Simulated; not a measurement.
The numbers below are computed, except where a source is named.
All-electron atom: Md52+ in [Kr] 4d10 4f3.

Level of theory: Dirac Kohn-Sham, BLYP, spin-unpolarised, spherical densities, finite nucleus; open shells fill j = l - 1/2 first; Fermi nuclear charge, rms radius 5.89 fm (estimated from 0.836 A^(1/3) + 0.57 fm) (a radial shooting solver on a logarithmic mesh with Libxc functionals).

Energy parts (hartree):
| part | energy |
|---|---|
| total | -33949.7343 |
| kinetic | 44516.8941 |
| electron-nucleus | -85371.9463 |
| Hartree | 7372.2404 |
| exchange-correlation | -466.9225 |

Orbitals (lengths in bohr, moments of r in powers of bohr; r(max) is where P^2 peaks):
orbital,occ.,eigenvalue (hartree),r(max)
1s1/2,2,-5450.645,0.006778
2s1/2,2,-1131.082,0.04183
2p1/2,2,-1099.092,0.02890
2p3/2,4,-872.6510,0.03909
3s1/2,2,-361.2014,0.1186
3p1/2,2,-346.3802,0.1089
3p3/2,4,-292.2135,0.1286
3d3/2,4,-269.1869,0.09815
3d5/2,6,-258.8282,0.1032
4s1/2,2,-155.9118,0.2563
4p1/2,2,-149.0764,0.2506
4p3/2,4,-132.1999,0.2837
4d3/2,4,-121.6580,0.2677
4d5/2,6,-118.4673,0.2763
4f5/2,3,-105.6381,0.2228
4f7/2,0,-104.6445,0.2262

The highest occupied level is 4f5/2 at -2874.6 eV. Summed over all electrons, <r^2> = 2.184 bohr^2, which gives a Langevin (diamagnetic) susceptibility term of -1.73 x 10^-6 cm^3/mol.

Timing: the run behind this took 0.11 s (wall time) on one thread (processor not recorded).
